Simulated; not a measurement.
Species: Cf. Configuration: [Rn] 5f10 7s2 (the NIST ground configuration).

All-electron calculation, scalar-relativistic Kohn-Sham, r2SCAN, spin-polarised, spherical densities, finite nucleus; open shells are filled with parallel spins first (spin-orbit coupling, left out, can overturn this in heavy ions); meta-GGA in the generalised Kohn-Sham scheme; Fermi nuclear charge, rms radius 5.84 fm (estimated from 0.836 A^(1/3) + 0.57 fm). Program: a radial shooting solver on a logarithmic mesh with Libxc functionals.

Energy parts (hartree):
part                       energy
total                 -32916.9507
kinetic                39793.1572
electron-nucleus      -84325.2519
Hartree                12145.3233
exchange-correlation    -530.1793

Orbitals (lengths in bohr, moments of r in powers of bohr; <r^-3> diverges for s and p1/2; r(90%) holds 90 % of the orbital's charge):
| orbital | occ. | eigenvalue (hartree) | <r> | <r^-3> | r(90%) |
|---|---|---|---|---|---|
| 1s up | 1 | -4984.393 | 0.01240 | - | 0.0231 |
| 1s down | 1 | -4984.393 | 0.01240 | - | 0.0231 |
| 2s up | 1 | -956.6996 | 0.05198 | - | 0.0815 |
| 2s down | 1 | -956.6997 | 0.05198 | - | 0.0815 |
| 2p up | 3 | -775.9936 | 0.04935 | 62490 | 0.0809 |
| 2p down | 3 | -775.9934 | 0.04935 | 62490 | 0.0809 |
| 3s up | 1 | -246.9659 | 0.1342 | - | 0.197 |
| 3s down | 1 | -246.9385 | 0.1342 | - | 0.197 |
| 3p up | 3 | -197.3862 | 0.1400 | 15570 | 0.210 |
| 3p down | 3 | -197.3572 | 0.1400 | 15570 | 0.210 |
| 3d up | 5 | -158.3361 | 0.1279 | 1622 | 0.198 |
| 3d down | 5 | -158.3139 | 0.1279 | 1622 | 0.198 |
| 4s up | 1 | -65.49635 | 0.2888 | - | 0.412 |
| 4s down | 1 | -65.48399 | 0.2888 | - | 0.413 |
| 4p up | 3 | -49.29330 | 0.3136 | 4238 | 0.452 |
| 4p down | 3 | -49.28592 | 0.3136 | 4235 | 0.452 |
| 4d up | 5 | -34.34713 | 0.3245 | 407.8 | 0.479 |
| 4d down | 5 | -34.33755 | 0.3245 | 407.6 | 0.479 |
| 4f up | 7 | -19.06940 | 0.3157 | 93.27 | 0.485 |
| 4f down | 7 | -19.04741 | 0.3157 | 93.23 | 0.485 |
| 5s up | 1 | -14.97083 | 0.5921 | - | 0.834 |
| 5s down | 1 | -14.89679 | 0.5907 | - | 0.832 |
| 5p up | 3 | -9.85572 | 0.6690 | 1054 | 0.950 |
| 5p down | 3 | -9.75272 | 0.6673 | 1064 | 0.947 |
| 5d up | 5 | -4.79540 | 0.7745 | 85.23 | 1.12 |
| 5d down | 5 | -4.67236 | 0.7732 | 86.00 | 1.12 |
| 5f up | 7 | -0.20002 | 1.177 | 9.809 | 1.90 |
| 5f down | 3 | -0.08930 | 1.235 | 9.395 | 2.04 |
| 6s up | 1 | -2.15430 | 1.303 | - | 1.86 |
| 6s down | 1 | -2.05925 | 1.316 | - | 1.88 |
| 6p up | 3 | -0.94816 | 1.645 | 161.1 | 2.39 |
| 6p down | 3 | -0.88783 | 1.672 | 152.7 | 2.44 |
| 7s up | 1 | -0.15229 | 3.945 | - | 5.83 |
| 7s down | 1 | -0.14523 | 4.068 | - | 6.03 |

The highest occupied level is 5f down at -2.430 eV. Summed over all electrons, <r^2> = 91.74 bohr^2, which gives a Langevin (diamagnetic) susceptibility term of -72.7 x 10^-6 cm^3/mol. The electron density at the nucleus is 1.149e+07 e/bohr^3 (large components only). Spin moment in Bohr magnetons: 4. For comparison, the ionisation energy in NIST's Atomic Spectra Database is 6.282 eV (measured). In exact Kohn-Sham theory the highest level is minus the ionisation energy, but local and semilocal functionals leave it too shallow, through self-interaction and a potential that decays too fast; potentials with the right tail come closer.

Cost: the run behind this took 0.53 s of wall time on one thread (processor not recorded).
